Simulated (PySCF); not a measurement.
C2Cl2O2Pt, triplet, at a GFN2-xTB geometry (such geometries of metal compounds can be far from the true shape) (the multiplicity is a formal guess) (core potentials on Pt).

Input for PySCF:
```python
from pyscf import gto, scf, dft

mol = gto.Mole()
mol.atom = '''
    Pt    0.159168   -0.041368    0.243334
    Cl    1.046350   -0.393520   -1.999471
    Cl   -2.167224    0.684836    0.285890
    O     1.123144    2.855776    0.231807
    C     0.836655    1.764806    0.343737
    O    -0.691214   -2.968035    0.428525
    C    -0.305937   -1.902740    0.467620
'''
mol.basis = 'def2-svp'
mol.ecp = {'Pt': 'def2-svp'}
mol.charge = 0
mol.spin = 2
mol.verbose = 4
mol.build()

mf = dft.UKS(mol)
mf.xc = 'camb3lyp'
mf = mf.density_fit(auxbasis='def2-universal-jkfit')
mf.kernel()
```

Problem. Predict the dipole moment from DF-CAMB3LYP/def2-SVP in PySCF.

Solution. 3.10 D

Problem. What is the computed <S^2> (DF-CAMB3LYP/def2-SVP)?

Solution. 2.009

Problem. What is the computed nuclear repulsion energy (DF-CAMB3LYP/def2-SVP)?

Solution. 485.5434 Eh

Problem. Give the total energy at the level DF-CAMB3LYP/def2-SVP.

Solution. -34445.5092 eV

Problem. What is the computed HOMO energy (DF-CAMB3LYP/def2-SVP)?

Solution. -8.18 eV

These values belong to the state on which the SCF converged, which isn't shown to be the lowest.

Problem. Roughly what does it cost on one core?

Solution. around 21 core-seconds (rough).
